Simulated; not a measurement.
Results of a calculation; reference values are marked as such.
Fm3+, configuration [Rn] 5f11. Code: a radial shooting solver on a logarithmic mesh with Libxc functionals. Model: scalar-relativistic Kohn-Sham, PBE, spin-polarised, spherical densities, finite nucleus; open shells are filled with parallel spins first (spin-orbit coupling, left out, can overturn this in heavy ions); Fermi nuclear charge, rms radius 5.89 fm (estimated from 0.836 A^(1/3) + 0.57 fm). Some entries of the table are withheld. Estimate them.

orbital,occ.,eigenvalue (eV),<1/r> (bohr^-1)
1s down,1,-142590.1,143.7
1s up,1,-142590.1,143.7
2s up,1,-27578.94,33.95
2s down,1,-27578.93,33.95
2p up,3,-22176.93,26.91
2p down,3,-22176.91,26.91
3s up,1,-7166.533,12.40
3s down,1,-7166.090,12.40
3p up,3,-5694.979,10.45
3p down,3,-5694.505,10.45
3d up,5,-4577.881,9.593
3d down,5,-4577.506,9.593
4s up,1,-1932.879,5.436
4s down,1,-1932.600,5.435
4p up,3,-1453.784,4.667
4p down,3,-1453.555,4.666
4d up,5,-1028.176,4.209
4d down,5,-1027.919,4.208
4f up,7,-597.8359,3.869
4f down,7,-597.4168,3.869
5s up,1,-467.4711,2.515
5s down,1,-466.1619,2.518
5p up,3,-313.9656,2.135
5p down,3,-312.3022,2.139
5d up,5,-168.2775,1.795
5d down,5,-166.3679,1.798
6s up,1,(1),1.075
6s down,1,(2),1.070
6p up,3,(3),(4)
6p down,3,(5),(6)
5f up,7,-35.6970,1.254
5f down,4,-33.8744,1.246

Answer. 
(1) 6s up eigenvalue (eV): -89.9858
(2) 6s down eigenvalue (eV): -88.3814
(3) 6p up eigenvalue (eV): -53.5911
(4) 6p up <1/r> (bohr^-1): 0.8366
(5) 6p down eigenvalue (eV): -52.4756
(6) 6p down <1/r> (bohr^-1): 0.8289

Run time: the run behind this needed 0.4 s of wall time on one thread (processor not recorded).
